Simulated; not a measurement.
Program: an electronic-structure code. Geometries: PBE0-D4/def2-TZVP. ΔE: electronic, gas phase. CCSD(T)/CBS adds triple-zeta CCSD(T) − MP2 to the extrapolated MP2 energy (def2 sets, frozen cores). For As outer-core shells are correlated without core-valence functions, which leaves a few kJ/mol of doubt a bond. Scalar relativity is left out up to krypton. One conformer a species, not always the lowest.

Reaction (redistribution): `C[SiH2][AsH2]` + `C[SiH2]CF` → `C[SiH2]C[AsH2]` + `C[SiH2]F`

```
         species  MP2/def2-QZVPP energy (Eh)
 `C[SiH2][AsH2]`                 -2566.05918
     `C[SiH2]CF`                  -469.06818
`C[SiH2]C[AsH2]`                 -2605.28819
      `C[SiH2]F`                  -429.91817
```

Question: Work out ΔE.

Answer: ΔE = (-2605.28819) + (-429.91817) − (-2566.05918) − (-469.06818) = -0.07900 Eh = -207.4 kJ/mol. CCSD(T)/CBS gives -193.4 kJ/mol.

Largest T1 diagnostic among the species: 0.011.

From PBE to PBE0 (25 % exact exchange), in def2-TZVPP and without D4, ΔE moves by −8.5 kJ/mol. The D4 term adds −3.7 kJ/mol with B3LYP and −2.0 kJ/mol with PBE0; it sums over pairs of atoms, weighted by their polarisabilities, and B3LYP, whose exchange is more repulsive, gets the larger term.

B3LYP here is the variant with VWN-RPA as its local correlation; programs differ in this.

Wall times of runs on species here (8 to 13 atoms): PBE0-D4/def2-TZVPP single point (4 runs), 2.1 to 3.8 s each on 2 to 4 threads; CCSD(T)/def2-TZVPP single point (4 runs), 1.9 s to 8.8 min each on 2 to 4 threads, plus one NVIDIA H100 GPU for one of the runs. They ran on various AMD EPYC and Arm Neoverse processors. The hosts and some GPUs were shared with other jobs. The program was a development build.
